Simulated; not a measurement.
Ideal-gas functions of `O[SiH]1BC1` at 600 K and 1 bar, from a frequency run at PBE0-D4/def2-TZVP.

Molar mass 71.95 g/mol, point group C1 (symmetry number 1), electronic degeneracy 1, moments of inertia 36.138, 111.126, 127.716 u Å². Harmonic wavenumbers (cm⁻¹, unscaled): 206, 257, 304, 323, 506, 578, 621, 729, 787, 828, 864, 887, 959, 1033, 1193, 1453, 2189, 2696, 3077, 3144, 3907.

Use S(trans) = R[1.5 ln M + 2.5 ln T − 1.1517]; rotational temperatures θ = 24.2544 K / I; S(rot) = R[ln(√π/σ · √(T³/θAθBθC)) + 1.5]; for each mode x = 1.438777 ν̃/T, S = R[x/(eˣ − 1) − ln(1 − e⁻ˣ)] and H = RT x/(eˣ − 1); 1 cm⁻¹ = 0.0119627 kJ/mol; R = 8.31446 J/(mol·K).

By hand: the entropy, in J/(mol·K).

Translation 176.7. Rotation: θ = 0.6712, 0.2183, 0.1899 K, giving 111.9. Vibration, mode by mode: 14.26, 12.47, 11.12, 10.64, 7.20, 6.24, 5.73, 4.65, 4.17, 3.86, 3.60, 3.45, 3.01, 2.62, 1.93, 1.18, 0.27, 0.10, 0.04, 0.04, 0.01, in all 96.6. Electronic 0.0. Sum 385.2 J/(mol·K).

By hand: H − E and G − E in kJ/mol, counted from the electronic energy.

Zero-point energy ½ × 26541 × 0.0119627 = 158.8; thermal vibration 33.3; translation, rotation and pV give 4 RT = 20.0. H − E = 212.1 kJ/mol, and G − E = 212.1 − 600 × 385.2/1000 = -19.0 kJ/mol.

Vibration gives 25 % of the entropy. The sum counts one conformer and one mirror image; others add a mixing term.

Wall-clock times of runs on this molecule (9 atoms): PBE0-D4/def2-TZVP relaxation, 30 s; PBE0-D4/def2-TZVP vibrational analysis, 1.8 min. They ran on 2 threads of Arm Neoverse V2. The hosts were shared with other jobs. The program was a development build.
